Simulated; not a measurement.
The program was given this input:
Input:
```yaml
crystal:
  periodic: [false, false, false]
  atoms:
    - {symbol: Br, position_ang: [0.70040000, 0.00000000, 0.00000000]}
    - {symbol: H, position_ang: [-0.70040000, 0.00000000, 0.00000000]}
basis:
  gaussian:
    orbitals: pcseg-1.json
hamiltonian:
  xc: {name: BHLYP}
magnetization: {spin_polarized: true, initial_magnetization: 2}
```
The basis file holds pcseg-1 in the JSON format of the Basis Set Exchange.

Question: What does this run give for the total energy, <S^2>, number of basis functions?

Answer: 
- total energy: -2574.193434 Ha
- <S^2>: 2.003 (the triplet set by the input, an excited state: HBr's ground state is a closed-shell singlet)
- number of basis functions: 32
